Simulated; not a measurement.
C6H21In3O3⁺, that is (Me2In-mu-OH)3 with one electron fewer. The state is a doublet with charge 1. Geometry PBE0-D4/def2-SVP; atoms count from 1.

```xyz
33

In    1.959    0.119   -0.911
C     3.947    0.408   -1.648
C     0.854   -1.267   -2.787
O     0.463    1.537   -0.920
In   -1.546    1.921    0.147
C    -1.110    3.806    1.070
C    -2.904    0.927   -1.177
O    -0.971    0.481    1.650
In   -0.564   -1.638    1.668
C     0.181   -2.042    3.635
C    -1.698   -2.445    0.041
O     1.403   -1.194    0.574
H     4.486    1.040   -0.928
H     4.441   -0.568   -1.740
H     3.899    0.905   -2.626
H     0.336   -0.437   -3.277
H     1.733   -1.694   -3.277
H     0.291   -1.886   -2.083
H     0.687    2.298   -1.471
H    -0.211    3.723    1.697
H    -1.954    4.121    1.701
H    -0.943    4.586    0.313
H    -2.351    0.365   -1.944
H    -3.555    1.656   -1.680
H    -3.534    0.228   -0.610
H    -0.674    0.913    2.459
H     0.772   -1.188    3.999
H    -0.656   -2.212    4.327
H     0.815   -2.940    3.639
H    -2.709   -2.716    0.379
H    -1.216   -3.354   -0.349
H    -1.797   -1.706   -0.766
H     2.127   -1.748    0.893
```

In the def2 sets In takes a core potential; there is no spin–orbit coupling.

(1) Estimate the Mulliken populations of the heavy atoms from the PBE0/def2-SVP orbitals of the program.

(2) Where does the spin sit?

(3) And the Mayer bond orders between bonded heavy atoms (over 0.3)?

Answers

(1) 
```json
{"atom": "In1", "charge (e)": "0.77", "spin (α − β)": "0.06"}
{"atom": "C2", "charge (e)": "-0.30", "spin (α − β)": "0.08"}
{"atom": "C3", "charge (e)": "-0.26", "spin (α − β)": "0.91"}
{"atom": "O4", "charge (e)": "-0.53", "spin (α − β)": "0.02"}
{"atom": "In5", "charge (e)": "0.66", "spin (α − β)": "0.00"}
{"atom": "C6", "charge (e)": "-0.35", "spin (α − β)": "0.00"}
{"atom": "C7", "charge (e)": "-0.36", "spin (α − β)": "0.00"}
{"atom": "O8", "charge (e)": "-0.56", "spin (α − β)": "0.00"}
{"atom": "In9", "charge (e)": "0.68", "spin (α − β)": "0.00"}
{"atom": "C10", "charge (e)": "-0.35", "spin (α − β)": "0.00"}
{"atom": "C11", "charge (e)": "-0.37", "spin (α − β)": "0.00"}
{"atom": "O12", "charge (e)": "-0.53", "spin (α − β)": "0.02"}
```
Mulliken values and Mayer orders depend strongly on the basis.

(2) Summed by element: In 0.06, C 0.99, O 0.04, H -0.10, of 1 unpaired in all. Largest on single atoms: C3 0.91, C2 0.08, In1 0.06.

(3) In1–C2 1.01 (2.14 Å); In1–C3 0.34 (2.58 Å); In1–O4 0.72 (2.06 Å); In1–O12 0.72 (2.06 Å); O4–In5 0.38 (2.31 Å); In5–C6 0.97 (2.14 Å); In5–C7 0.96 (2.14 Å); In5–O8 0.52 (2.16 Å); O8–In9 0.52 (2.16 Å); In9–C10 0.97 (2.14 Å); In9–C11 0.95 (2.14 Å); In9–O12 0.37 (2.29 Å).
